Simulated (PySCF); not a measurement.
C₃H₇Br, SMILES CC(C)Br. Heavy atoms are numbered as in [CH3:1][CH:2]([CH3:3])[Br:4]. Hydrogens are named by the atom that carries them.

The structure is a stationary point at B3LYP-D3(BJ)/def2-SVP.

Computed with PySCF with PBE/def2-TZVP.

Atomic charges (e), one atom of each kind:

```csv
atom,IAO,meta-Löwdin
C1 (CH3),-0.43,-0.35
C2 (CH),-0.10,-0.03
Br4,-0.12,[?]
H on C1,0.15,[?]
H on C2,0.16,[?]
```

Complete the blanks. (An estimate is asked for; the answer gives what the named calculation found.)


- Br4, meta-Löwdin: -0.15
- H on C1, meta-Löwdin: 0.12
- H on C2, meta-Löwdin: 0.13

Computed Mayer and Wiberg (Löwdin basis) orders of the bonds:
```csv
bond,Mayer,Wiberg
C1–C2,1.02,1.30
C2–C3,1.02,1.30
C2–Br4,1.01,1.41
```
